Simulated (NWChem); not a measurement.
```csv
,SMILES,formula,geometry optimised at
A,[CdH2],CdH2,PBE0/def2-SVP
B,[TeH2],H2Te,PBE0/def2-SVP
C,[F][Sn]([F])([F])[I],SnIF3,PBE0/def2-SVP
D,[MgH2],MgH2,PBE0/def2-SVP
```

### Question
Rank by lowest singlet excitation energy, lowest first, as NWChem gives it at B3LYP/def2-SVPD, TDA; def2 core potentials past Kr.

### Answer
C (3.71 eV), B (4.12 eV), D (5.16 eV), A (5.59 eV)
